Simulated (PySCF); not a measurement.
Can point charges reproduce the dipole moment of Hf(C5H4SiH3)Cl3 (`[SiH3][c-]12->[Hf+]345([Cl])([Cl])([Cl])<-[cH]([cH]->3[cH]->41)[cH]->52`)?

Coordinates (PBE0-D3(BJ)/def2-SVP, Å) and charges (e) from the PBE0/pcSseg-1 (def2-TZVP on Hf) density (PySCF):

```csv
atom,x,y,z,Mulliken,ESP-fitted
Hf1,-0.239,0.578,-1.521,+0.8563,+0.5804
C2,0.227,-0.466,0.678,-0.4555,-0.1615
Si3,1.164,-2.094,0.766,+0.5267,+0.3718
C4,0.786,0.847,0.734,-0.0567,-0.0797
C5,-0.261,1.792,0.673,-0.1000,-0.1657
C6,-1.487,1.081,0.591,-0.1022,-0.1602
C7,-1.190,-0.299,0.605,-0.0556,-0.0884
H8,0.383,-3.141,0.048,-0.0567,-0.0792
H9,1.330,-2.490,2.197,-0.0664,-0.0786
H10,2.506,-1.920,0.142,-0.0552,-0.0791
H11,1.850,1.079,0.783,+0.1206,+0.1444
H12,-0.149,2.876,0.661,+0.1258,+0.1699
H13,-2.478,1.526,0.509,+0.1259,+0.1681
H14,-1.920,-1.105,0.539,+0.1206,+0.1482
Cl15,1.982,0.575,-2.309,-0.3087,-0.2289
Cl16,-1.270,2.448,-2.509,-0.3114,-0.2330
Cl17,-1.263,-1.288,-2.526,-0.3074,-0.2286
```

Task: Form Σ q r in debye for every column and set it beside the full dipole.

Result: The full density gives (-0.38, 0.23, 4.09) D, 4.12 D in size; dipole vectors point from the negative to the positive end.

```csv
scheme,μx,μy,μz,size (D),share of the full size (%),angle to the full dipole (°)
Mulliken,0.43,-1.25,4.85,5.03,122,20
ESP-fitted,-0.38,0.23,4.17,4.19,102,0
```

Task: Which set comes closest?

Result: Length of the difference vector: ESP-fitted 0.08 D, Mulliken 1.85 D. Closest: ESP-fitted. 

Task: With the origin at the mean of the coordinates, (-0.002, 0.000, 0.004) Å, which are the largest single terms, by size, of the ESP-fitted dipole along the direction of the full one?

Result: Hf1 -4.08, Cl17 +2.71, Cl15 +2.69, Cl16 +2.51, Si3 +0.95 D; all 17 atoms together +4.19 D. The single terms depend on the origin, their sum doesn't.

Task: Give the size of the full dipole in other units.

Result: 4.12 D = 1.619 au = 0.857 e·Å = 13.73 × 10⁻³⁰ C·m.

Isolated species at its PBE0-D3(BJ)/def2-SVP geometry, gas phase. Atoms past krypton carry effective core potentials; spin–orbit coupling is left out.

These values come from a run that also computed NMR shieldings. Hardware: one thread of an Arm Neoverse V2, no GPU, shared host with 32 logical CPUs at a one-minute load of 26. Cost: 94 s (with the writing of density and orbital grids), 1.6 GiB resident at most.
